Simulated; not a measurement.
`BC([SiH3])S[SiH3]` and `BC[SiH3]` differ in one atom or group.

PBE0-D4/def2-TZVP geometries, multiplicity 1. Each molecule was computed in one conformer, which needn't be the lowest.

| property | `BC([SiH3])S[SiH3]` |
| --- | --- |
| size of the dipole moment (ωB97M-V/def2-TZVPP) / D | 1.39 |
| HOMO–LUMO gap (PBE/def2-TZVPP) / eV | 3.17 |
| HOMO–LUMO gap (PBE0/def2-TZVPP) / eV | 5.24 |
| LUMO energy (B3LYP/def2-TZVPP) / eV | -1.87 |
| LUMO energy (ωB97M-V/def2-TZVPP) / eV | 0.22 |
| size of the dipole moment (PBE/def2-TZVPP) / D | 1.37 |

**Question.** What does the change do to each property? (Estimate.)

**Answer.** The calculation gave: 
| property | `BC[SiH3]` | shift |
| --- | --- | --- |
| size of the dipole moment (ωB97M-V/def2-TZVPP) / D | 0.92 | -0.47 |
| HOMO–LUMO gap (PBE/def2-TZVPP) / eV | 5.32 | 2.15 |
| HOMO–LUMO gap (PBE0/def2-TZVPP) / eV | 7.68 | 2.44 |
| LUMO energy (B3LYP/def2-TZVPP) / eV | -1.59 | 0.28 |
| LUMO energy (ωB97M-V/def2-TZVPP) / eV | 0.52 | 0.30 |
| size of the dipole moment (PBE/def2-TZVPP) / D | 1.02 | -0.35 |

With PBE0 the HOMO falls by 2.13 eV and the LUMO rises by 0.31 eV, so the gap widens by about 2.44 eV. PBE moves the HOMO by -1.86 eV and ωB97M-V by -2.23 eV. Dipoles are sizes alone; their direction can turn.

B3LYP here is the variant with VWN-RPA as its local correlation; programs differ in this.

Positive LUMOs are unbound, so they and the gaps depend on the basis.

Wall times of runs on species here (10 to 14 atoms): PBE0-D4/def2-TZVPP single point (2 runs), 2.6 to 6.5 s each on 2 to 4 threads; B97M-V/def2-TZVPP single point, 11 s on 2 threads; PBE0-D4/def2-TZVP relaxation (2 runs), 18 to 84 s each on 2 to 4 threads; PBE0-D4/def2-TZVP vibrational analysis, 96 s on 2 threads. The processor was Arm Neoverse V1. The hosts were shared, so the times are rough. The program was a development build.
